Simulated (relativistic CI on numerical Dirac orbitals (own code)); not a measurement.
**Db⁶⁵⁺: q coefficients and field-shift factors**

Method of calculation: Dirac-Coulomb-Breit CI, orbitals from a KLI potential per configuration, derivatives by finite differences, unscaled Slater integrals, QED left out (own radial code, finite nucleus).

Configurations in the expansion (outside the closed core [Ar] 3d10 4s2): 4p6 4d4, 4p6 4d3 4f, 4p5 4d5, 4p6 4d2 4f2, 4p6 4d2 5s2. Levels of other configurations are missing.

With x = (α/α₀)² − 1 an excitation energy changes as ω = ω₀ + qx; K = 2q/ω₀ is the relative enhancement. Terms are leading LS components, so labels can repeat. The field-shift factor is F = δν/δ⟨r²⟩ for the transition from the lowest level.

Lowest level 4p6 4d4 3P_0.

```
       Level  ω₀ (cm⁻¹)   q (cm⁻¹)     K  F (GHz/fm²)
4p6 4d4 5D_1     871213     964000  2.21          166
4p6 4d4 1G_4     940828     959000  2.04          168
4p6 4d4 5D_2     960986     967600  2.01          170
4p6 4d4 3F_3     976709     965500  1.98          171
4p6 4d4 5D_2    1785896  1.923e+06  2.15          333
4p6 4d4 5D_0    1789831  1.929e+06  2.16          334
4p6 4d4 3H_4    1810616  1.926e+06  2.13          334
4p6 4d4 5D_3    1819256  1.929e+06  2.12          335
4p6 4d4 3H_5    1841137  1.921e+06  2.09          335
4p6 4d4 1I_6    1860773  1.918e+06  2.06          336
4p6 4d4 3D_1    1868795  1.931e+06  2.07          338
4p6 4d4 3F_3    1880177  1.922e+06  2.04          337
4p6 4d4 3G_4    1890991  1.924e+06  2.04          338
```

At this charge energies of transitions that change n are usually good to better than 1 %, and those within a shell (Δn = 0) to a few per cent.
